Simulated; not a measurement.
Species: the dysprosium ion Dy+. Configuration: [Kr] 4d10 4f10 5s2 5p4 6s1 6p2 (not the ground configuration). Method: scalar-relativistic Kohn-Sham, r2SCAN, spin-unpolarised, spherical densities, finite nucleus; meta-GGA in the generalised Kohn-Sham scheme; Fermi nuclear charge, rms radius 5.2218 fm; computed with a radial shooting solver on a logarithmic mesh with Libxc functionals.

Local quantities along the radius. ELF = 1/(1 + alpha^2) is the electron localisation function; alpha = (tau - tau_W)/tau_unif compares the Pauli kinetic energy density with that of the uniform gas; r v_xc is r times the local exchange-correlation potential (hartree bohr, multiplicative part alone); 4 pi r^2 rho is in e/bohr. tau is taken from the large components.

r (bohr),ELF,alpha,r v_xc,4 pi r^2 rho
0.001211,0.999,0.02432,-0.1392,6.375
0.001641,0.999,0.02582,-0.1660,10.26
0.002242,0.999,0.02863,-0.2023,16.37
0.003038,0.999,0.03333,-0.2473,25.09
0.00415,0.998,0.04164,-0.3043,37.41
0.00567,0.997,0.05673,-0.3720,52.85
0.007684,0.993,0.08527,-0.4471,69.07
0.0105,0.978,0.1485,-0.5322,82.86
0.01423,0.920,0.2958,-0.6210,88.55
0.01944,0.692,0.6674,-0.6388,84.62
0.02634,0.380,1.277,-0.5825,78.43
0.03599,0.367,1.313,-0.7007,84.37
0.04877,0.624,0.7758,-0.9421,105.4
0.06663,0.743,0.5884,-1.075,117.9
0.0903,0.534,0.9350,-1.047,101.8
0.1234,0.346,1.375,-0.9797,88.87
0.1672,0.638,0.7536,-1.416,103.2
0.2284,0.707,0.6440,-1.443,89.51
0.3121,0.260,1.688,-1.141,50.02
0.4229,0.503,0.9931,-1.479,50.94
0.5778,0.711,0.6372,-1.655,50.83
0.783,0.458,1.087,-1.373,27.88
1.07,0.340,1.394,-1.243,13.93
1.45,0.475,1.052,-1.193,7.689
1.981,0.168,2.228,-0.7033,2.699
2.684,0.078,3.434,-0.7404,1.223
3.667,0.580,0.8516,-0.9300,1.049
4.97,0.523,0.9541,-0.8420,0.4833
6.79,0.109,2.857,-0.1173,0.07760
9.202,0.003,17.77,-0.1375,0.003948

On this mesh the ELF has minima near r = 0.031, 0.12, 0.31, 0.91, 2.3 bohr, which separate the shells, and maxima near 0.067 (0.74), 0.20 (0.74), 0.58 (0.71), 1.4 (0.47), 4.3 (0.63).

Run time: the calculation behind this took 0.18 s of wall time on one thread (processor not recorded).
